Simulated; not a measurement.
Reactions of C$_{2}$H$_{9}$NOSi, SMILES `CO[SiH2]CN`.

Program: an electronic-structure code. Geometries: PBE0-D4/def2-TZVP. ΔE: electronic, gas phase. CBS: MP2 limit from def2 TZ/QZ plus the TZ coupled-cluster correction, frozen cores. This one scheme is used for every species. DFT in def2-TZVPP. Elements past krypton have def2 core potentials. For Ga, Ge, Sn outer-core shells are correlated without core-valence functions, which leaves a few kJ/mol of doubt a bond. Scalar relativity is left out up to krypton. One conformer a species, not always the lowest.

| reaction | r2SCAN-D4 (kJ/mol) | ωB97M-V (kJ/mol) |
| --- | --- | --- |
| `CO[SiH2]CN` + `C#CCOC` → `C#C[SiH2]CN` + `COCOC` | 56 | 59 |
| `CO[SiH2]CN` + PH₃ → `NC[SiH2]P` + CH₃OH | 70 | 77 |
| `CO[SiH2]CN` + H₂S → `NC[SiH2]S` + CH₃OH | 32 | 36 |
| `CO[SiH2]CN` + `[NH2][GaH][NH2]` → `NC[SiH3]` + `C[O][Ga]([NH2])[NH2]` | 49 | 54 |
| `CO[SiH2]CN` + `[SnH4]` → `CO[SiH2][SnH3]` + CH₃NH₂ | -28 | -20 |
| `CO[SiH2]CN` + `CO[SiH2]S[SiH2]F` → `CO[SiH2]S[SiH2]OC` + `NC[SiH2]F` | -2 | -1 |
| `CO[SiH2]CN` + `[SH][GeH3]` → `CO[SiH2][S][GeH3]` + CH₃NH₂ | -82 | -78 |
| `CO[SiH2]CN` → `CN(C)[SiH2]O` | -102 | -100 |
| `CO[SiH2]CN` + `O[BH][AlH2]` → `NC[SiH2][AlH2]` + `COBO` | -96 | -85 |
| `CO[SiH2]CN` + `S[SiH2]Cl` → `CO[SiH2]S[SiH2]Cl` + CH₃NH₂ | -82 | -78 |

Question: Give the CCSD(T)/CBS values in the same order. (An estimate is asked.)

Answer: The calculation gave: 59, 73, 34, 48, -30, -2, -82, -104, -87, -81 kJ/mol.

Largest T1 diagnostic: 0.014, for `O[BH][AlH2]`.

Wall-clock times of runs on species here (3 to 17 atoms): PBE0-D4/def2-TZVPP single point (26 runs), 0.25 to 12 s each on 2 to 4 threads, plus one NVIDIA H100 GPU for 4 of the runs; PBE0-D4/def2-TZVP vibrational analysis (16 runs), 2.9 s to 8.5 min each on 2 to 4 threads. They ran on various AMD EPYC, Arm Neoverse and Intel Xeon processors (where recorded). Some hosts and some GPUs were shared, and the program was a development build.
